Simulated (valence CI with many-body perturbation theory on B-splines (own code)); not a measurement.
**Which ion has this spectrum?**

A relativistic CI+MBPT calculation for an atom or ion with 65 electrons gives these levels (cm⁻¹):

```json
{"J": "3/2", "Parity": "odd", "E": "0", "g": "1.35"}
{"J": "3/2", "Parity": "odd", "E": "951774", "g": "1.46"}
{"J": "5/2", "Parity": "odd", "E": "982274", "g": "1.20"}
{"J": "1/2", "Parity": "odd", "E": "1022257", "g": "0.66"}
{"J": "3/2", "Parity": "even", "E": "1047054", "g": "0.79"}
{"J": "5/2", "Parity": "even", "E": "1260492", "g": "1.21"}
{"J": "5/2", "Parity": "even", "E": "1634393", "g": "1.47"}
{"J": "1/2", "Parity": "even", "E": "1719791", "g": "2.06"}
{"J": "3/2", "Parity": "even", "E": "1727461", "g": "1.18"}
```

The energies are calculated, and their last digits are not significant.

Question: Which is it?
A. No37+
B. Bk32+
C. Es34+
D. Fm35+

Answer: D. Fm35+, ground level (5s^2 5p1/2^2 5p3/2) J=3/2.

The calculation behind this needed 2.9 min of wall time on one thread of Intel Xeon Platinum 8259CL (Skylake/Cascade Lake). The host was shared, so the time is rough.
